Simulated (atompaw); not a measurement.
**What one change does to a pseudopotential (francium (Fr), PAW (atompaw))**

- Element: francium (Fr)
- Generator: atompaw 4.2.0.5
- Type: PAW
- Functional: LDA (PW92)
- Relativity: scalar-relativistic
- Frozen core: [Rn]
- Valence charge: 1
- Reference configuration: 6d0 7s0.5 7p0.5
- Partial waves: 7s (bound): rc 3.00 bohr; 7s channel at 1.85 Ry: rc 3.00 bohr; 7p (bound): rc 3.00 bohr; 7p channel at 0.35 Ry: rc 3.00 bohr; 6d (bound, empty): rc 3.00 bohr; 6d channel at 2 Ry: rc 3.00 bohr
- Local potential: bessel scheme, radius 2.90 bohr
- Core correction: smooth core density matched at 2.05 bohr
- Augmentation charge: besselshape compensation charge, radius 2.20 bohr; PAW radius 3.00 bohr; waves and projectors: custom polynom vanderbiltortho

Change: local potential bessel scheme, radius 1.24 bohr.

Cutoffs: the cutoffs (Ry, on a coarse ladder) from which the occupation-weighted sum of valence levels, in a spherical-Bessel basis at the reference potential, stays within 10 and 1 mRy of its value at 400 Ry; they do not see the model core or the augmentation charge, which bear on the density cutoff.

Task: What does the change do?

Result: Both files are so soft that the ladder of cutoffs tells neither apart; both files keep a bound ghost (p, s); the range in which the p phases agree narrows (upper end at the end of the scan → 2.2).

```tsv
quantity	base	changed
cutoff, loose	6 Ry	6 Ry
cutoff, tight	6 Ry	6 Ry
bound ghosts	s, p	s, p
s: phases at 3.00 bohr within 0.05 rad from the reference energy up to (Ry; the scan ends near 5)	to the end of the scan	to the end of the scan
p: phases at 3.00 bohr within 0.05 rad from the reference energy up to (Ry; the scan ends near 5)	to the end of the scan	2.2
d: phases at 3.00 bohr within 0.05 rad from the reference energy up to (Ry; the scan ends near 5)	4.2	3.8
lowest overlap eigenvalue by channel	s 0.48, p 0.86, d 0.87	s 0.30, p 0.76, d 0.83
```

 A true bound ghost makes a file unfit for plane-wave use even where its test errors are small: the radial tests pick states by their node count and pass the ghost by. The cutoffs see the waves, projectors and local potential, not the compensation charge or the core.

Of two timed runs behind this, the shorter took 13 s of wall time and the longer 14 s, on one thread (processor not recorded).
